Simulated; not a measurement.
CH9NOSi2, SMILES `CN([SiH3])[SiH2]O` at its PBE0-D4/def2-TZVP geometry, where that method's forces vanish. The species carries charge 0 and has multiplicity 1.

| atom | x (Å) | y (Å) | z (Å) |
| --- | --- | --- | --- |
| C1 | -0.151 | -1.033 | -1.170 |
| N2 | -0.269 | -0.063 | -0.084 |
| Si3 | -1.107 | 1.403 | -0.463 |
| Si4 | 0.576 | -0.336 | 1.387 |
| O5 | 2.144 | 0.168 | 1.425 |
| H6 | -1.117 | -1.189 | -1.663 |
| H7 | 0.566 | -0.716 | -1.936 |
| H8 | 0.175 | -2.003 | -0.785 |
| H9 | -1.141 | 2.251 | 0.752 |
| H10 | -0.440 | 2.145 | -1.571 |
| H11 | -2.490 | 1.089 | -0.918 |
| H12 | -0.084 | 0.443 | 2.455 |
| H13 | 0.539 | -1.807 | 1.615 |
| H14 | 2.799 | -0.351 | 0.957 |

Q: For each bond, give half the difference of the two atoms' forces along it (eV/Å; positive pushes the atoms apart) under PBE-D4, r2SCAN-D4, B3LYP-D4, ωB97M-V in def2-TZVPP. (Best estimate.)

A: the program gave:
```tsv
bond	length (Å)	PBE-D4	r2SCAN-D4	B3LYP-D4	ωB97M-V
C1–N2	1.461	0.05	0.25	0.26	0.26
C1–H6	1.095	0.10	-0.05	-0.09	-0.10
C1–H7	1.096	0.09	-0.05	-0.08	-0.10
C1–H8	1.094	0.10	-0.06	-0.10	-0.10
N2–Si3	1.730	0.10	-0.02	0.06	0.05
N2–Si4	1.719	0.04	-0.02	0.02	0.00
Si3–H9	1.483	0.04	-0.03	-0.09	-0.11
Si3–H10	1.491	0.05	-0.02	-0.08	-0.12
Si3–H11	1.490	0.05	-0.03	-0.09	-0.13
Si4–O5	1.648	0.27	0.04	0.15	0.14
Si4–H12	1.477	0.02	-0.04	-0.14	-0.16
Si4–H13	1.489	0.00	-0.04	-0.13	-0.15
O5–H14	0.958	0.34	0.02	-0.02	-0.06
```

B3LYP here is the variant with VWN-RPA as its local correlation; programs differ in this.

Wall times of runs on this molecule (14 atoms): PBE-D4/def2-TZVPP single point, 3.4 s; PBE0-D4/def2-TZVPP single point, 4.4 s; r2SCAN-D4/def2-TZVPP single point, 7 s; B3LYP-D4/def2-TZVPP single point, 7.5 s; wB97M-V/def2-TZVPP single point, 17 s; PBE0-D4/def2-TZVP relaxation, 78 s. They ran on 4 threads of Arm Neoverse V1. The hosts were shared, and the program was a development build.
